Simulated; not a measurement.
Es4+, configuration [Rn] 5f9 (the NIST ground configuration).

Calculated with a radial shooting solver on a logarithmic mesh with Libxc functionals: Dirac Kohn-Sham, BLYP, spin-unpolarised, spherical densities, point nucleus; open shells fill j = l - 1/2 first.

Energy parts (Ry):
total: -68010.9807
kinetic: 87543.3192
electron-nucleus: -179206.2154
Hartree: 24752.8036
exchange-correlation: -1100.8881

Orbitals (lengths in bohr, moments of r in powers of bohr; <r^-3> diverges for s and p1/2; r(max) is where P^2 peaks):
| orbital | occ. | eigenvalue (Ry) | r(max) | <r> | <r^-3> |
|---|---|---|---|---|---|
| 1s1/2 | 2 | -10218.50 | 0.007033 | 0.01216 | - |
| 2s1/2 | 2 | -1966.285 | 0.04315 | 0.05020 | - |
| 2p1/2 | 2 | -1899.408 | 0.03011 | 0.04023 | - |
| 2p3/2 | 4 | -1490.839 | 0.04002 | 0.05148 | 46290 |
| 3s1/2 | 2 | -510.1623 | 0.1224 | 0.1313 | - |
| 3p1/2 | 2 | -479.9735 | 0.1128 | 0.1228 | - |
| 3p3/2 | 4 | -384.0138 | 0.1323 | 0.1430 | 11860 |
| 3d3/2 | 4 | -338.0563 | 0.1011 | 0.1227 | 2127 |
| 3d5/2 | 6 | -319.5124 | 0.1062 | 0.1285 | 1562 |
| 4s1/2 | 2 | -137.8451 | 0.2716 | 0.2835 | - |
| 4p1/2 | 2 | -123.9985 | 0.2670 | 0.2808 | - |
| 4p3/2 | 4 | -98.06410 | 0.3039 | 0.3193 | 3260 |
| 4d3/2 | 4 | -76.62092 | 0.2906 | 0.3133 | 557.5 |
| 4d5/2 | 6 | -72.00077 | 0.3008 | 0.3243 | 397.3 |
| 4f5/2 | 6 | -43.74592 | 0.2515 | 0.3076 | 102.5 |
| 4f7/2 | 8 | -42.47088 | 0.2559 | 0.3129 | 94.95 |
| 5s1/2 | 2 | -34.18768 | 0.5536 | 0.5775 | - |
| 5p1/2 | 2 | -28.52998 | 0.5656 | 0.5957 | - |
| 5p3/2 | 4 | -21.85286 | 0.6393 | 0.6763 | 834.9 |
| 5d3/2 | 4 | -13.66711 | 0.6776 | 0.7398 | 122.4 |
| 5d5/2 | 6 | -12.67325 | 0.7006 | 0.7670 | 85.67 |
| 6s1/2 | 2 | -7.48639 | 1.152 | 1.248 | - |
| 6p1/2 | 2 | -5.74802 | 1.242 | 1.372 | - |
| 6p3/2 | 4 | -4.59014 | 1.437 | 1.596 | 138.3 |
| 5f5/2 | 6 | -3.71077 | 0.8289 | 1.044 | 12.48 |
| 5f7/2 | 3 | -3.56280 | 0.8452 | 1.070 | 11.27 |

The highest occupied level is 5f7/2 at -48.474 eV. The density falls to 0.001 e/bohr^3 at r = 3.22 bohr. Summed over all electrons, <r^2> = 45.04 bohr^2, which gives a Langevin (diamagnetic) susceptibility term of -35.7 x 10^-6 cm^3/mol. For comparison, the ionisation energy in NIST's Atomic Spectra Database is 54 eV (theoretical). In exact Kohn-Sham theory the highest level is minus the ionisation energy, but local and semilocal functionals leave it too shallow, through self-interaction and a potential that decays too fast; potentials with the right tail come closer.

Beside tabulated values, note that spin-unpolarised runs miss the spin-polarisation part of the exchange energy of open shells.

Cost: the run behind this took 0.2 s of wall time on one thread (processor not recorded).
